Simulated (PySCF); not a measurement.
CF2I, charge +1, singlet, geometry from GFN2-xTB (a state made from the parent by changing its charge) (core potentials on I), with bond 1-2 at 1.8 times its length; CASSCF(4,5)+NEVPT2/def2-SVP in PySCF.

Here is a job for PySCF.
```python
from pyscf import gto, scf, mcscf, mrpt
import numpy

mol = gto.M(
    atom='''
F    -2.52100868   -1.81942402   -0.00569546
C    -1.22784676    0.04332652   -0.00785866
F    -1.87146948    1.12624988   -0.01777801
I     0.78729691   -0.02778102    0.00503898
''',
    basis='def2-svp',
    ecp={'I': 'def2-svp'},
    charge=1,
    verbose=4,
)

mf = scf.RHF(mol)
mf.kernel()
mc = mcscf.CASSCF(mf, 5, 4)
mc.fix_spin_(ss=0.0)
mc.kernel()
occ = numpy.linalg.eigvalsh(mc.fcisolver.make_rdm1(mc.ci, mc.ncas, mc.nelecas))[::-1]
ss = mc.fcisolver.spin_square(mc.ci, mc.ncas, mc.nelecas)[0]
print('natural occupations', occ.round(4), ' <S^2>', round(ss, 4))
e2 = mrpt.NEVPT(mc).kernel()
print('E(NEVPT2) = %.10f' % (mc.e_tot + e2))
```

What the program printed (banner, timings and long lists left out):

```
PySCF version 2.14.0

[INPUT] verbose = 4
[INPUT] num. atoms = 4
[INPUT] num. electrons = 48
[INPUT] charge = 1
[INPUT] spin (= nelec alpha-beta = 2S) = 0
[INPUT] symmetry False subgroup None
[INPUT] Mole.unit = angstrom
[INPUT] Symbol           X                Y                Z      unit          X                Y                Z       unit  Magmom
[...]
nuclear repulsion = 161.583623018073
number of shells = 28
number of NR pGTOs = 133
number of NR cGTOs = 68
basis = def2-svp
ecp = {'I': 'def2-svp'}

******** <class 'pyscf.scf.hf.RHF'> ********
method = RHF
initial guess = minao
damping factor = 0
level_shift factor = 0
DIIS = <class 'pyscf.scf.diis.CDIIS'>
diis_start_cycle = 1
diis_space = 8
diis_damp = 0
SCF conv_tol = 1e-09
SCF conv_tol_grad = None
SCF max_cycles = 50
direct_scf = True
direct_scf_tol = 1e-13
Set gradient conv threshold to 3.16228e-05
Initial guess from minao.
init E= -501.024929405667
[...]
cycle= 1 E= -531.181900123482  delta_E= -30.2  |g|=  2.4  |ddm|= 7.57
[...]
cycle= 2 E= -529.144026410101  delta_E= 2.04  |g|= 2.93  |ddm|= 5.52
[...]
cycle= 3 E= -532.301195777818  delta_E= -3.16  |g|= 0.915  |ddm|= 3.81
[...]
cycle= 4 E= -532.539180256721  delta_E= -0.238  |g|= 0.305  |ddm|= 0.974
[...]
cycle= 5 E= -532.561466357528  delta_E= -0.0223  |g|= 0.201  |ddm|= 0.353
[...]
cycle= 6 E= -532.569855612297  delta_E= -0.00839  |g|= 0.0353  |ddm|= 0.182
[...]
cycle= 7 E= -532.57064528344  delta_E= -0.00079  |g|= 0.0213  |ddm|= 0.066
[...]
cycle= 8 E= -532.570876930235  delta_E= -0.000232  |g|= 0.00878  |ddm|= 0.0339
[...]
cycle= 9 E= -532.570956725441  delta_E= -7.98e-05  |g|= 0.00386  |ddm|= 0.0254
[...]
cycle= 10 E= -532.570982566731  delta_E= -2.58e-05  |g|= 0.0022  |ddm|= 0.0149
[...]
cycle= 11 E= -532.570995943906  delta_E= -1.34e-05  |g|= 0.0014  |ddm|= 0.0108
[...]
cycle= 12 E= -532.571003605486  delta_E= -7.66e-06  |g|= 0.000657  |ddm|= 0.0104
[...]
cycle= 13 E= -532.571005172511  delta_E= -1.57e-06  |g|= 0.00023  |ddm|= 0.00537
[...]
cycle= 14 E= -532.571005321156  delta_E= -1.49e-07  |g|= 6.12e-05  |ddm|= 0.0019
[...]
cycle= 15 E= -532.571005326093  delta_E= -4.94e-09  |g|= 1.78e-05  |ddm|= 0.000339
[...]
cycle= 16 E= -532.571005326392  delta_E= -2.99e-10  |g|= 7.78e-06  |ddm|= 5.42e-05
[...]
Extra cycle  E= -532.571005326457  delta_E= -6.46e-11  |g|= 6.38e-06  |ddm|= 2.08e-05
converged SCF energy = -532.571005326457

******** <class 'pyscf.mcscf.mc1step.CASSCF'> ********
CAS (2e+2e, 5o), ncore = 22, nvir = 41
[...]
CASCI E = -532.593425257908  S^2 = 0.0000000
CASSCF energy = -532.715996759254
CASCI E = -532.715996759254  E(CI) = -4.70856981728525  S^2 = 0.0000000
[...]
2 F 3dxz         0.00081  -0.00003  -0.00003   0.00158   0.00000
2 F 3dx2-y2     -0.00002   0.00349   0.00433   0.00000  -0.00209
3 I 4s           0.00000   0.00052   0.00016   0.00000  -0.00941
3 I 5s          -0.00003  -0.01564  -0.01439  -0.00001   0.13032
3 I 6s          -0.00002  -0.04439  -0.04503  -0.00003  -0.12524
3 I 7s           0.00001   0.02359   0.02345   0.00001   0.08422
3 I 4px          0.04295  -0.00014  -0.00012  -0.01624   0.00038
3 I 4py          0.00072  -0.01335  -0.01922  -0.00044  -0.11820
3 I 4pz         -0.00064  -0.00994  -0.01431   0.00040  -0.00166
3 I 5px          0.22068   0.00034   0.00035  -0.14989   0.00108
3 I 5py          0.00026  -0.00173  -0.00361  -0.00023  -0.05931
3 I 5pz         -0.00023  -0.00809  -0.00994   0.00020   0.00113
3 I 6px          0.20286   0.00032   0.00033  -0.21327   0.00142
3 I 6py          0.00500  -0.17713  -0.18850  -0.00310  -0.70082
3 I 6pz         -0.00443  -0.13215  -0.15081   0.00281   0.00202
3 I 7px          0.76128   0.00028   0.00025  -0.47345   0.00405
3 I 7py         -0.00035   0.05343   0.05449   0.00075   0.16511
3 I 7pz          0.00033  -0.00576  -0.00916  -0.00067   0.04057
3 I 4dxy         0.00169   0.00018   0.00021   0.00202   0.00017
3 I 4dyz         0.00052   0.00123   0.00201   0.00121   0.08538
3 I 4dz^2       -0.04737  -0.00014  -0.00014  -0.11053   0.00143
3 I 4dxz        -0.00027  -0.00128  -0.00382  -0.00067  -0.12500
3 I 4dx2-y2     -0.00003   0.00182   0.00201  -0.00005   0.00510
3 I 5dxy         0.00189   0.00002   0.00002   0.00147   0.00039
3 I 5dyz        -0.00037  -0.00529  -0.00495  -0.00139  -0.11316
3 I 5dz^2        0.03284  -0.00005  -0.00005   0.12540  -0.00135
3 I 5dxz         0.00019   0.00545   0.00536   0.00081   0.12795
3 I 5dx2-y2      0.00020  -0.01109  -0.00981   0.00085  -0.14586
<CAS-nat-orb|mo-hf>  23     23       0.97309168
<CAS-nat-orb|mo-hf>  24     22      -0.79139648
<CAS-nat-orb|mo-hf>  24     24       0.54861097
<CAS-nat-orb|mo-hf>  25     25       0.96189942
<CAS-nat-orb|mo-hf>  26     26       0.98092450
<CAS-nat-orb|mo-hf>  27     27       0.80802041
Sr    (-1)',   E = -0.00255578438715
Si    (+1)',   E = -0.01540034659201
Sijrs (0)  ,   E = -0.32742456020799
Sijr  (+1) ,   E = -0.07317402189725
Srsi  (-1) ,   E = -0.07256520945434
Srs   (-2) ,   E = -0.00655018499501
Sij   (+2) ,   E = -0.01042266197235
Sir   (0)' ,   E = -0.05149433774255
Nevpt2 Energy = -0.559587107248649
E(NEVPT2) = -533.2755838665
```
